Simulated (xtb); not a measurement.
acetone (C3H6O), singlet, at a GFN2-xTB geometry, atoms displaced at random by about 0.02 Å a coordinate. Base run: xtb with GFN1-xTB.

The xtb input:
```
$ xtb mol.xyz --gfn 1 --opt --json

# file mol.xyz
10

O     -0.01667534    -0.01771994     1.39097679
C     -0.02693797    -0.00451481     0.18800995
C     -0.01765534     1.28154822    -0.65860353
C      0.00256735    -1.28416476    -0.60651758
H      0.00848757     2.12355001     0.01760453
H      0.01750092    -2.11339960     0.01556588
H     -0.90422491     1.26722643    -1.22447387
H      0.89636864     1.26884843    -1.23579775
H      0.90774278    -1.30916539    -1.22532568
H     -0.85848640    -1.24667345    -1.33535756
```

Variants of this job, named by their change:

```tsv
change	ΔE vs base (µEh)	optimiser steps
base	0.0	6
engine = inertial	15.8	-
opt level = sloppy	11.5	4
engine = lbfgs	0.1	-
opt level = lax	0.7	5
opt level = tight	0.0	6
opt level = vtight	-0.1	7
alpb = dmf	?	6
opt level = loose	0.7	5
opt level = extreme	-23.8	121
```

Q: What belongs in the gaps?

A: 
- alpb = dmf, ΔE vs base (µEh): -9120
